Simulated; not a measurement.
A set of 12 reactions (redistribution), with CCSD(T)/CBS values in kJ/mol:

| reaction | ΔE |
| --- | --- |
| `[CH3][Ge]([F])([F])[AlH2]` + `[CH3][Zn][CH2]O` → `[CH3][Ge]([OH])([F])[F]` + `[CH3][Zn][CH2][AlH2]` | -185.5 |
| `CC[SiH2][SnH3]` + `O[SiH3]` → `CC[SiH2][SiH3]` + `[OH][SnH3]` | 98.2 |
| `OC[BH][AlH][SH]` + `CCO[SiH3]` → `C[CH2][AlH][SH]` + `OCBO[SiH3]` | -236.3 |
| `CO[SiH2]OC` + `CBBN` → `CO[SiH2]N` + `CBBOC` | 43.7 |
| `C#[C][Ti]([Cl])([Cl])[Cl]` + `[F][GeH2][Cl]` → `[F][Ti]([Cl])([Cl])[Cl]` + `C#[C][GeH2][Cl]` | -90.1 |
| `[OH][SnH]([Cl])[Br]` + `[F][Au]` → `[F][SnH]([Cl])[Br]` + `[OH][Au]` | -35.8 |
| `OC[CH2][GeH3]` + `C=C[SiH](F)O[SiH3]` → `C=C[SiH](F)[GeH3]` + `OCCO[SiH3]` | 187.1 |
| `[SiH3]N[SiH2]S` + `O[SiH](F)CCl` → `[SiH3]N[SiH2]Cl` + `O[SiH](F)CS` | -58.3 |
| `[CH3][Al]([F])[SH]` + `[NH2][In]([SH])[SH]` → `[CH3][Al]([NH2])[SH]` + `[F][In]([SH])[SH]` | 48.2 |
| `F[CH2][AlH][Br]` + `C=[C]([SiH3])[GeH3]` → `F[CH2][AlH][SiH3]` + `C=[C]([GeH3])Br` | 213.2 |
| `C[SiH2]B(C)C` + `O[Si@@H](Cl)[Si@@H](O)Cl` → `CB(C)[SiH3]` + `CO[Si@H](Cl)[Si@H](O)Cl` | 89.6 |
| `[NH2][Al]([SiH3])[CH2][SiH3]` + `[F][ZnH]` → `[NH2][AlH][SiH3]` + `[F][Zn][CH2][SiH3]` | 17.6 |

Program: an electronic-structure code. Geometries: PBE0-D4/def2-TZVP. ΔE: electronic, gas phase. CBS: MP2 limit from def2 TZ/QZ plus the TZ coupled-cluster correction, frozen cores. This one scheme is used for every species. Functionals use def2-TZVPP. B3LYP here is the variant with VWN-RPA as its local correlation; programs differ in this. Elements past krypton have def2 core potentials. For Au, Br, Ge, In, Sn, Ti outer-core shells are correlated without core-valence functions, which leaves a few kJ/mol of doubt a bond. Scalar relativity is left out up to krypton. Each species was taken in one conformer, which may not be the lowest. Close contacts that the SMILES don't draw, and that count in the energies: B···O 1.69 Å in `OC[BH][AlH][SH]`.

Q: Give the mean, mean absolute and largest difference (level minus CCSD(T)/CBS, kJ/mol) for: PBE-D4, r2SCAN-D4, B3LYP-D4, ωB97M-V, PBE, r2SCAN, B3LYP, HF/def2-TZVPP, SCS-MP2/def2-TZVPP, CCSD/def2-TZVPP, CCSD(T)/def2-TZVPP, MP2/def2-QZVPP, HF/CBS(def2), CCSD/CBS(def2). (An estimate is asked.)

A: The calculation gave: 
```
             level  mean  mean absolute  largest
            PBE-D4  -2.6           13.2    -31.6
         r2SCAN-D4  -1.8            5.1    -12.0
          B3LYP-D4  -0.9            6.1     19.1
           ωB97M-V   0.6            4.6     13.3
               PBE  -3.4           13.1    -32.5
            r2SCAN  -2.1            5.1    -12.2
             B3LYP  -2.2            6.9     21.6
     HF/def2-TZVPP   0.0           11.6    -40.3
SCS-MP2/def2-TZVPP  -0.4            3.5    -10.0
   CCSD/def2-TZVPP  -0.5            2.6      6.2
CCSD(T)/def2-TZVPP  -0.6            2.5     -5.5
    MP2/def2-QZVPP   0.3            6.5    -17.0
      HF/CBS(def2)  -0.3           11.9    -42.4
    CCSD/CBS(def2)   0.1            2.3     -8.1
```

The largest T1 diagnostic in the set is 0.030, for `[F][Au]` (customary mark 0.02).

CCSD(T)/CBS is a level of theory with its own doubt, and the functionals carry their triple-zeta basis error, so these figures describe this set and don't rank the functionals.

Wall times of runs on species here (2 to 16 atoms): PBE-D4/def2-TZVPP single point (48 runs), 0.8 to 7 s each on 2 to 4 threads, plus one NVIDIA H100 GPU for 6 of the runs; r2SCAN-D4/def2-TZVPP single point (48 runs), 1.4 to 14 s each on 2 to 4 threads, plus one NVIDIA H100 GPU for 6 of the runs; B97M-V/def2-TZVPP single point (33 runs), 2 to 26 s each on 2 to 4 threads, plus one NVIDIA H100 GPU for 2 of the runs; CCSD(T)/def2-QZVPP single point (6 runs), 7 s to 2.6 min each on 2 to 4 threads, plus one NVIDIA H100 GPU for 4 of the runs; PBE0-D4/def2-TZVP relaxation (48 runs), 2.6 s to 3.3 min each on 2 to 4 threads, plus one NVIDIA H100 GPU for 8 of the runs; PBE0-D4/def2-TZVP vibrational analysis (33 runs), 6.5 s to 6.4 min each on 2 to 4 threads, plus one NVIDIA H100 GPU for 3 of the runs. They ran on various AMD EPYC, Arm Neoverse and Intel Xeon processors (where recorded). Some hosts and some GPUs were shared, so the times are rough. The program was a development build.
